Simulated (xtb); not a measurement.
xtb input (GFN1-xTB):

```bash
xtb mol.xyz --gfn 1 --sp --chrg 0 --uhf 0
```
mol.xyz:
```
16

O     -2.20585740     1.50664434    -0.08220095
B     -1.72396011     0.22847106    -0.06715083
O     -2.64119472    -0.79192799    -0.10023699
C     -0.17546988     0.01267929    -0.01081324
C      0.68058869     1.11153083     0.13720403
C      2.05778166     0.94826869     0.19571503
C      2.61203279    -0.32379397     0.10333616
C      1.78341073    -1.42949045    -0.04790451
C      0.40678938    -1.25659940    -0.10286189
H     -3.16864841     1.53559383    -0.10701614
H     -2.26004664    -1.67277368    -0.05987728
H      0.25193250     2.10269061     0.20709907
H      2.70102574     1.81128468     0.31228842
H      3.68598658    -0.45341526     0.14775389
H      2.20988679    -2.42157290    -0.12357725
H     -0.21471897    -2.13746333    -0.22946657
```

End of the output:

```
         :::::::::::::::::::::::::::::::::::::::::::::::::::::
         ::                     SUMMARY                     ::
         :::::::::::::::::::::::::::::::::::::::::::::::::::::
         :: total energy             -27.353368446600 Eh    ::
         :: gradient norm              0.011947132627 Eh/a0 ::
         :: HOMO-LUMO gap              4.344947304228 eV    ::
         ::.................................................::
         :: SCC energy               -27.711723862487 Eh    ::
         :: -> electrostatic           0.082913966970 Eh    ::
         :: repulsion energy           0.365443642334 Eh    ::
         :: dispersion energy         -0.007088226446 Eh    ::
         :: halogen bond corr.         0.000000000000 Eh    ::
         :: add. restraining           0.000000000000 Eh    ::
         :: total charge              -0.000000000000 e     ::
         :::::::::::::::::::::::::::::::::::::::::::::::::::::

           -------------------------------------------------
          |                Property Printout                |
           -------------------------------------------------

    * Orbital Energies and Occupations

         #    Occupation            Energy/Eh            Energy/eV
      -------------------------------------------------------------
         1        2.0000           -0.7767651             -21.1369
       ...           ...                  ...                  ...
        11        2.0000           -0.5611918             -15.2708
        12        2.0000           -0.5600920             -15.2409
        13        2.0000           -0.5342552             -14.5378
        14        2.0000           -0.5316608             -14.4672
        15        2.0000           -0.5271678             -14.3450
        16        2.0000           -0.5193777             -14.1330
        17        2.0000           -0.5099501             -13.8764
        18        2.0000           -0.5054114             -13.7529
        19        2.0000           -0.4984515             -13.5636
        20        2.0000           -0.4621481             -12.5757
        21        2.0000           -0.4460121             -12.1366
        22        2.0000           -0.4347772             -11.8309
        23        2.0000           -0.4335714             -11.7981 (HOMO)
        24                         -0.2738975              -7.4531 (LUMO)
        25                         -0.2562743              -6.9736
        26                         -0.1682567              -4.5785
        27                         -0.1344737              -3.6592
        28                         -0.1025855              -2.7915
        29                         -0.0994519              -2.7062
        30                         -0.0972267              -2.6457
        31                         -0.0955496              -2.6000
        32                         -0.0811616              -2.2085
        33                         -0.0634090              -1.7254
        34                         -0.0552761              -1.5041
       ...                                ...                  ...
        50                          0.6670699              18.1519
      -------------------------------------------------------------
                  HL-Gap            0.1596739 Eh            4.3449 eV
             Fermi-level           -0.3537345 Eh           -9.6256 eV

  Mulliken/CM5 charges         n(s)   n(p)   n(d)
     1O    -0.56969 -0.71121   1.682  4.888  0.000
     2B     0.54200  0.37541   0.828  1.630  0.000
     3O    -0.58328 -0.72882   1.682  4.901  0.000
     4C    -0.10351 -0.04704   1.108  2.996  0.000
     5C    -0.00925 -0.05617   1.065  2.945  0.000
     6C    -0.03284 -0.08848   1.059  2.974  0.000
     7C    -0.02340 -0.07930   1.060  2.963  0.000
     8C    -0.03194 -0.08780   1.057  2.975  0.000
     9C    -0.02712 -0.07497   1.062  2.965  0.000
    10H     0.35751  0.54372   0.642  0.000  0.000
    11H     0.34441  0.52828   0.656  0.000  0.000
    12H     0.03925  0.10096   0.961  0.000  0.000
    13H     0.02858  0.08463   0.971  0.000  0.000
    14H     0.02802  0.08402   0.972  0.000  0.000
    15H     0.02717  0.08321   0.973  0.000  0.000
    16H     0.01409  0.07357   0.986  0.000  0.000

Wiberg/Mayer (AO) data.
largest (>0.10) Wiberg bond orders for each atom

 ---------------------------------------------------------------------------
     #   Z sym  total        # sym  WBO       # sym  WBO       # sym  WBO
 ---------------------------------------------------------------------------
     1   8 O    2.079 --     2 B    1.130    10 H    0.859
     2   5 B    3.266 --     1 O    1.130     3 O    1.094     4 C    0.976
     3   8 O    2.060 --     2 B    1.094    11 H    0.867
     4   6 C    3.971 --     9 C    1.409     5 C    1.405     2 B    0.976
                             7 C    0.110
     5   6 C    3.994 --     6 C    1.452     4 C    1.405    12 H    0.973
                             8 C    0.110
     6   6 C    3.996 --     5 C    1.452     7 C    1.437    13 H    0.974
                             9 C    0.109
     7   6 C    3.996 --     8 C    1.437     6 C    1.437    14 H    0.975
                             4 C    0.110
     8   6 C    3.996 --     9 C    1.450     7 C    1.437    15 H    0.974
                             5 C    0.110
     9   6 C    3.996 --     8 C    1.450     4 C    1.409    16 H    0.971
                             6 C    0.109
    10   1 H    0.883 --     1 O    0.859
    11   1 H    0.894 --     3 O    0.867
    12   1 H    1.006 --     5 C    0.973
    13   1 H    1.004 --     6 C    0.974
    14   1 H    1.003 --     7 C    0.975
    15   1 H    1.003 --     8 C    0.974
    16   1 H    1.004 --     9 C    0.971
 ---------------------------------------------------------------------------

Topologies differ in total number of bonds
Writing topology from bond orders to xtbtopo.mol

 dipole moment from electron density (au)
     X       Y       Z
   0.0043  -0.7615   0.0424  total (Debye):    1.939

           -------------------------------------------------
          | TOTAL ENERGY              -27.353368446600 Eh   |
          | GRADIENT NORM               0.011947132627 Eh/α |
          | HOMO-LUMO GAP               4.344947304228 eV   |
           -------------------------------------------------

------------------------------------------------------------------------
Note: The following floating-point exceptions are signalling: IEEE_DENORMAL
normal termination of xtb
------------------------------------------------------------------------
 total:
 SCF:
```
